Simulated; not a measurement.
Results of a calculation; reference values are marked as such.
Es IX, 91 electrons, occupied as [Rn] 5f5. Level of theory: Dirac Kohn-Sham, exchange-only PBE, spin-unpolarised, spherical densities, finite nucleus; open shells fill j = l - 1/2 first; Fermi nuclear charge, rms radius 5.85 fm (estimated from 0.836 A^(1/3) + 0.57 fm) (a radial shooting solver on a logarithmic mesh with Libxc functionals).

X-ray form factor f0, the Fourier transform of the density (f0(0) = 91):

| sin(theta)/lambda (1/angstrom) | f0 (electrons) |
|---|---|
| 0.05 | 90.369 |
| 0.1 | 88.547 |
| 0.15 | 85.734 |
| 0.2 | 82.208 |
| 0.25 | 78.273 |
| 0.3 | 74.205 |
| 0.4 | 66.443 |
| 0.5 | 59.771 |
| 0.6 | 54.226 |
| 0.8 | 45.524 |
| 1 | 38.872 |
| 1.25 | 32.482 |
| 1.5 | 27.457 |
| 2 | 20.046 |

Time and hardware: the run behind this needed 0.2 s of wall time on one thread (processor not recorded).
